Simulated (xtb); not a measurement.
CH₃Si, charge +1, singlet, from a rough starting geometry (a state made from the parent by changing its charge); GFN2-xTB (xtb 6.7.1).

Here is a job for xtb.
```
$ xtb mol.xyz --gfn 2 --chrg 1 --opt vtight --json

# file mol.xyz
5

C     -0.73205348     0.11076349     0.04625517
Si     0.96246435    -0.07083912     0.00266674
H     -1.47424966    -0.70494451     0.13242879
H     -1.17887005     1.08221866     0.01126544
H      2.40710150    -0.25896402     0.02600327
```

What the program printed (banner, timings and long lists left out):

```
   ID    Z sym.   atoms
    1    6 C      1
    2   14 Si     2
    3    1 H      3-5

           -------------------------------------------------
          |                Calculation Setup                |
           -------------------------------------------------

           -------------------------------------------------
          |                 G F N 2 - x T B                 |
           -------------------------------------------------

          ...................................................
          :                      SETUP                      :
          :.................................................:
          :  # basis functions                  17          :
          :  # atomic orbitals                  16          :
          :  # shells                            8          :
          :  # electrons                        10          :
          :  max. iterations                   250          :
          :  Hamiltonian                  GFN2-xTB          :
          :  restarted?                      false          :
          :  GBSA solvation                  false          :
          :  PC potential                    false          :
          :  electronic temp.          300.0000000     K    :
          :  accuracy                    1.0000000          :
          :  -> integral cutoff          0.2500000E+02      :
          :  -> integral neglect         0.1000000E-07      :
          :  -> SCF convergence          0.1000000E-05 Eh   :
          :  -> wf. convergence          0.1000000E-03 e    :
          :  Broyden damping             0.4000000          :
          :  net charge                          1          :
          :  unpaired electrons                  0          :
          ...................................................

 iter      E             dE          RMSdq      gap      omega  full diag
   1     -4.7877375 -0.478774E+01  0.199E+01    3.72       0.0  T
   2     -4.6470674  0.140670E+00  0.195E+01    1.21       1.0  T
   3     -4.9095674 -0.262500E+00  0.128E+01    3.05       1.0  T
   4     -4.9372643 -0.276969E-01  0.403E+00    2.12       1.0  T
   5     -4.9642740 -0.270097E-01  0.222E+00    2.62       1.0  T
   6     -4.9601890  0.408504E-02  0.191E+00    2.76       1.0  T
   7     -4.9639179 -0.372895E-02  0.124E+00    2.68       1.0  T
   8     -4.9659080 -0.199008E-02  0.762E-01    2.61       1.0  T
   9     -4.9670331 -0.112508E-02  0.243E-01    2.54       1.0  T
  10     -4.9671290 -0.958844E-04  0.538E-02    2.51       1.0  T
  11     -4.9671341 -0.511081E-05  0.559E-03    2.51       8.0  T
  12     -4.9671341 -0.828256E-07  0.119E-03    2.51      37.5  T
  13     -4.9671341 -0.250450E-08  0.856E-04    2.51      52.3  T
  14     -4.9671341 -0.721551E-09  0.248E-04    2.51     180.2  T

   *** convergence criteria satisfied after 14 iterations ***

         :::::::::::::::::::::::::::::::::::::::::::::::::::::
         ::                     SUMMARY                     ::
         :::::::::::::::::::::::::::::::::::::::::::::::::::::
         :: total energy              -4.876865624604 Eh    ::
         :: gradient norm              0.051628496475 Eh/a0 ::
         :: HOMO-LUMO gap              2.506920075713 eV    ::
         ::.................................................::
         :: SCC energy                -4.967134159867 Eh    ::
         :: -> isotropic ES            0.118320152482 Eh    ::
         :: -> anisotropic ES         -0.028354342098 Eh    ::
         :: -> anisotropic XC         -0.027347309969 Eh    ::
         :: -> dispersion             -0.001159830361 Eh    ::
         :: repulsion energy           0.090268535263 Eh    ::
         :: add. restraining           0.000000000000 Eh    ::
         :: total charge               1.000000000000 e     ::
         :::::::::::::::::::::::::::::::::::::::::::::::::::::

      -----------------------------------------------------------
     |                   =====================                   |
     |                        A N C O P T                        |
     |                   =====================                   |
     |               Approximate Normal Coordinate               |
     |                Rational Function Optimizer                |
      -----------------------------------------------------------
      -----------------------------------------------------------
     |                   =====================                   |
     |                        A N C O P T                        |
     |                   =====================                   |
     |               Approximate Normal Coordinate               |
     |                Rational Function Optimizer                |
      -----------------------------------------------------------

          ...................................................
          :                      SETUP                      :
          :.................................................:
          :   optimization level         verytight          :
          :   max. optcycles                   200          :
          :   ANC micro-cycles                  20          :
          :   degrees of freedom                 9          :
          :.................................................:
          :   RF solver                   davidson          :
          :   write xtbopt.log                true          :
          :   linear?                        false          :
          :   energy convergence         0.1000000E-06 Eh   :
          :   grad. convergence          0.2000000E-03 Eh/α :
          :   maxmium RF displ.          1.0000000          :
          :   Hlow (freq-cutoff)         0.1000000E-01      :
          :   Hmax (freq-cutoff)         5.0000000          :
          :   S6 in model hess.         20.0000000          :
          ...................................................

generating ANC from exact Hessian ...
[...]
 * total energy  :    -4.8785627 Eh     change       -0.8580039E-06 Eh
 * total energy  :    -4.8785634 Eh     change       -0.7284725E-06 Eh
 * total energy  :    -4.8785641 Eh     change       -0.6584403E-06 Eh
 * total energy  :    -4.8785649 Eh     change       -0.7908201E-06 Eh
 * total energy  :    -4.8785656 Eh     change       -0.6862363E-06 Eh
 * total energy  :    -4.8785660 Eh     change       -0.4819462E-06 Eh
 * total energy  :    -4.8785664 Eh     change       -0.3849358E-06 Eh
 * total energy  :    -4.8785668 Eh     change       -0.3479734E-06 Eh
 * total energy  :    -4.8785671 Eh     change       -0.3070194E-06 Eh
 * total energy  :    -4.8785673 Eh     change       -0.2307166E-06 Eh
 * total energy  :    -4.8785675 Eh     change       -0.1641852E-06 Eh
 * total energy  :    -4.8785676 Eh     change       -0.1100145E-06 Eh
 * total energy  :    -4.8785676 Eh     change       -0.3427033E-07 Eh
   *** GEOMETRY OPTIMIZATION CONVERGED AFTER 20 ITERATIONS ***
[...]
          :  GBSA solvation                  false          :
          :  PC potential                    false          :
          :  electronic temp.          300.0000000     K    :
          :  accuracy                    1.0000000          :
          :  -> integral cutoff          0.2500000E+02      :
          :  -> integral neglect         0.1000000E-07      :
          :  -> SCF convergence          0.1000000E-05 Eh   :
          :  -> wf. convergence          0.1000000E-03 e    :
          :  Broyden damping             0.4000000          :
          :  net charge                          1          :
          :  unpaired electrons                  0          :
          ...................................................

 iter      E             dE          RMSdq      gap      omega  full diag
   1     -4.9604481 -0.496045E+01  0.815E-06    2.41       0.0  T
   2     -4.9604481 -0.799361E-14  0.512E-06    2.41    8741.7  T
   3     -4.9604481  0.100364E-12  0.553E-06    2.41    8083.3  T

   *** convergence criteria satisfied after 3 iterations ***

         :::::::::::::::::::::::::::::::::::::::::::::::::::::
         ::                     SUMMARY                     ::
         :::::::::::::::::::::::::::::::::::::::::::::::::::::
         :: total energy              -4.878567616709 Eh    ::
         :: gradient norm              0.000049745446 Eh/a0 ::
         :: HOMO-LUMO gap              2.405671195321 eV    ::
         ::.................................................::
         :: SCC energy                -4.960448131520 Eh    ::
         :: -> isotropic ES            0.118131614296 Eh    ::
         :: -> anisotropic ES         -0.028143783853 Eh    ::
         :: -> anisotropic XC         -0.027646236092 Eh    ::
         :: -> dispersion             -0.001159416060 Eh    ::
         :: repulsion energy           0.081880514811 Eh    ::
         :: add. restraining           0.000000000000 Eh    ::
         :: total charge               1.000000000000 e     ::
         :::::::::::::::::::::::::::::::::::::::::::::::::::::

           -------------------------------------------------
          |                Property Printout                |
           -------------------------------------------------

    * Orbital Energies and Occupations

         #    Occupation            Energy/Eh            Energy/eV
      -------------------------------------------------------------
         1        2.0000           -0.9378986             -25.5215
         2        2.0000           -0.7551566             -20.5489
         3        2.0000           -0.6753015             -18.3759
         4        2.0000           -0.6718523             -18.2820
         5        2.0000           -0.5873402             -15.9823 (HOMO)
         6                         -0.4989334             -13.5767 (LUMO)
         7                         -0.4801462             -13.0654
         8                         -0.4605064             -12.5310
         9                         -0.3003376              -8.1726
        10                         -0.2987518              -8.1294
        11                         -0.2889191              -7.8619
        12                         -0.2499284              -6.8009
        13                         -0.0118431              -0.3223
        14                          0.0964905               2.6256
        15                          0.1152797               3.1369
        16                          1.1293894              30.7322
      -------------------------------------------------------------
                  HL-Gap            0.0884068 Eh            2.4057 eV
             Fermi-level           -0.5431368 Eh          -14.7795 eV

     #   Z          covCN         q      C6AA      α(0)
     1   6 C        2.736    -0.185    32.820     9.380
     2  14 Si       1.808     0.556   177.114    28.282
     3   1 H        0.925     0.224     0.984     1.551
     4   1 H        0.925     0.224     0.984     1.551
     5   1 H        0.922     0.180     1.206     1.718

 Mol. C6AA /au·bohr⁶  :        479.933371
 Mol. C8AA /au·bohr⁸  :      23370.526019
 Mol. α(0) /au        :         42.481397

Wiberg/Mayer (AO) data.
largest (>0.10) Wiberg bond orders for each atom

 ---------------------------------------------------------------------------
     #   Z sym  total        # sym  WBO       # sym  WBO       # sym  WBO
 ---------------------------------------------------------------------------
     1   6 C    3.888 --     2 Si   2.110     3 H    0.844     4 H    0.844
     2  14 Si   3.198 --     1 C    2.110     5 H    0.878     3 H    0.105
                             4 H    0.105
     3   1 H    0.950 --     1 C    0.844     2 Si   0.105
     4   1 H    0.950 --     1 C    0.844     2 Si   0.105
     5   1 H    0.968 --     2 Si   0.878
 ---------------------------------------------------------------------------

Topologies differ in total number of bonds
Writing topology from bond orders to xtbtopo.mol

molecular dipole:
                 x           y           z       tot (Debye)
 q only:        0.983      -0.060       0.076
   full:        2.130      -0.200       0.068       5.440
molecular quadrupole (traceless):
                xx          xy          yy          xz          yz          zz
 q only:        7.303      -1.140      -2.626      -0.006      -0.355      -4.677
  q+dip:       14.223      -2.232      -5.381       0.028      -0.602      -8.842
   full:        8.757      -1.148      -2.057       0.052      -0.853      -6.700

optimized geometry written to: xtbopt.xyz

           -------------------------------------------------
          | TOTAL ENERGY               -4.878567616709 Eh   |
          | GRADIENT NORM               0.000049745446 Eh/α |
          | HOMO-LUMO GAP               2.405671195321 eV   |
           -------------------------------------------------

normal termination of xtb
```
